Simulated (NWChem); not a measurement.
# BH$_{3}$OF$_{2}$; SMILES of its parts FBF.O

```xyz
7

B     -0.4761     0.3079     0.0000
H     -1.6927     0.2519     0.0000
F      0.1539     0.7002     1.1519
F      0.1539     0.7002    -1.1519
O      0.0105    -1.4351     0.0000
H      0.6097    -1.4568     0.7769
H      0.6097    -1.4568    -0.7769
```
Atoms are numbered in this order, from 1.

Coordinates come from a PBE-D3(BJ)/def2-SVP optimisation.

Symmetry labels are those of Cs in the frame above (b1 and b2, or b-type labels, depend on it).

### Question
List the 6 lowest vertical singlet excitations from CAM-B3LYP/6-31+G* (spherical d), full TDDFT (NWChem).

### Answer
```tsv
state	energy (eV)	oscillator strength	symmetry	leading excitation (squared amplitude)
S1	8.12	0.080	a'	HOMO → LUMO (0.95)
S2	9.09	0.027	a'	HOMO−1 → LUMO (0.88)
S3	9.45	0.021	a"	HOMO → LUMO+1 (0.75)
S4	9.54	0.069	a'	HOMO → LUMO+2 (0.57)
S5	9.71	0.029	a"	HOMO−2 → LUMO (0.76)
S6	9.73	0.164	a'	HOMO → LUMO+3 (0.62)
```
